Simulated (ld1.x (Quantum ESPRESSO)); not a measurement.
Logarithmic derivatives: americium (Am), TM

americium, norm-conserving Troullier–Martins (Kleinman–Bylander form), made with ld1.x (Quantum ESPRESSO) 7.5 (BLYP, fully relativistic). Core [Xe] 4f14 5d10 5f6, reference 6s2 6p6 6d1 7s2 7p0. Waves: 6s (bound): rc 2.50 bohr; 6p (bound): rc 1.90 bohr; 6d (bound): rc 2.80 bohr. Local part: the d channel. Core correction: a·sin(br)/r model core inside 1.30 bohr.

Open shells are filled in proportion to 2j + 1 (rel_dist='average').

Occupied shells without a wave of their own: 7s. They enter only through the test configuration that unscreens the potential, and ld1.x also counts them in the model core charge.

The phase is arctan(r·u′/u) with u = r·R(r), unwrapped; energies in Ry, scanned from -6 to 5 Ry. A pole is an energy at which the radial function vanishes at the test radius. The pseudo phase is shifted by a multiple of π to meet the all-electron one at the reference energy, and phase errors are pseudo minus all-electron; the curves can meet again beyond the range given. Levels narrower than the energy grid can be missing from the lists of poles.

Problem. For each channel, where are the poles, and over which energies does the pseudopotential scatter like the atom?

Solution.

```csv
channel,radius (bohr),reference energy (Ry),"poles, all-electron","poles, pseudo",unbroken range about the reference energy with phases within 0.05 rad,phase error 1 Ry above the reference energy (rad)
s,3.05,-3.93,"-3.90, 2.10","-3.90, 1.05",below -1.2,-0.002
p1/2,3.05,-2.47,"-2.38, 3.16","-2.38, 3.04",below 0.5,-0.001
p3/2,3.05,-1.65,"-1.44, 4.15","-1.44, 3.19",below 0.4,-0.004
d3/2,3.05,-0.17,0.68,0.76,not even at the reference energy,+0.020
d5/2,3.05,-0.13,0.83,0.76,not even at the reference energy,-0.018
```

The potential misses its own reference levels by up to 1.2 eV, so it is not fit for use. ld1.x takes every shell without a wave as core, so the model core holds the 7s electrons as well and exchange and correlation see them twice. This cancels in the reference configuration, but the file is broken for other ones, and its errors say nothing about a proper core correction.

Phases in the p3/2 channel:

```
E (Ry)  all-electron  pseudo
 -6.00         1.427   1.427
 -5.48         1.419   1.418
 -4.96         1.409   1.409
 -4.44         1.396   1.396
 -3.92         1.380   1.380
 -3.40         1.357   1.357
 -2.88         1.320   1.320
 -2.36         1.233   1.232
 -1.84         0.228   0.222
 -1.32        -1.631  -1.632
 -0.80        -1.760  -1.763
 -0.28        -1.852  -1.861
  0.24        -1.988  -2.018
  0.76        -2.309  -2.460
  1.28        -3.344  -3.778
  1.80        -4.213  -4.387
  2.32        -4.473  -4.573
  2.84        -4.585  -4.666
  3.36        -4.649  -4.733
  3.88        -4.693  -4.800
  4.40        -4.729  -4.901
  4.92        -4.761  -5.192
```

Run time: the run behind this needed 4.5 s of wall time on one thread (processor not recorded).
